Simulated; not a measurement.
Harmonic frequencies (cm⁻¹) at PBE0-D4/def2-TZVP from the program: 153, 396, 405, 610, 611, 1938.

Question: Which molecule is it?
A. `[NH2][InH2]`
B. `[CH3][In]([F])[I]`
C. `[OH][In]([Cl])[Cl]`
D. `[F][InH][F]`

Answer: D.

Wall-clock times of runs on species here: PBE0-D4/def2-TZVP vibrational analysis (4 runs), 33 s to 1.7 min each. They ran on 2 to 4 threads (processor not recorded). Development build of the program.
